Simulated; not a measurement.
Fm V, 96 electrons, occupied as [Rn] 5f10 (the NIST ground configuration). Method: scalar-relativistic Kohn-Sham, r2SCAN, spin-unpolarised, spherical densities, finite nucleus; meta-GGA in the generalised Kohn-Sham scheme; Fermi nuclear charge, rms radius 5.89 fm (estimated from 0.836 A^(1/3) + 0.57 fm); computed with a radial shooting solver on a logarithmic mesh with Libxc functionals.

Normalised radial functions P(r) = r R(r), r in bohr:

r              5p
0.002154   0.0260
0.002487   0.0325
0.002872   0.0404
0.003317   0.0502
0.003831   0.0622
0.004424   0.0768
0.005151   0.0956
0.005948   0.1170
0.00687    0.1424
0.007934   0.1721
0.009163   0.2062
0.01058    0.2445
0.01222    0.2862
0.01423    0.3324
0.01643    0.3757
0.01898    0.4145
0.02191    0.4437
0.02531    0.4567
0.02923    0.4458
0.03403    0.3994
0.0393     0.3152
0.04538    0.1886
0.05241    0.0226
0.06053   -0.1702
0.0699    -0.3661
0.08138   -0.5375
0.09398   -0.6223
0.1085    -0.5917
0.1254    -0.4233
0.1448    -0.1266
0.1672     0.2479
0.1946     0.6275
0.2248     0.8562
0.2596     0.8603
0.2998     0.5998
0.3462     0.1143
0.3999    -0.4820
0.4618    -1.0353
0.5376    -1.4184
0.6209    -1.5145
0.717     -1.3677
0.8281    -1.0678
0.9564    -0.7268
1.104     -0.4318
1.286     -0.2143
1.485     -0.0948
1.715     -0.0357
1.981     -0.0112
2.287     -0.0029
2.642     -0.0006
3.075     -0.0001
3.552     0.0000
4.102     0.0000
4.737     0.0000

5p: eigenvalue -336.46 eV, 3 radial nodes at r = 0.0533, 0.152, 0.356 bohr, <r> = 0.643 bohr, 90 % of the charge inside 0.912 bohr.

Cost: the run behind this needed 0.25 s of wall time on one thread (processor not recorded).
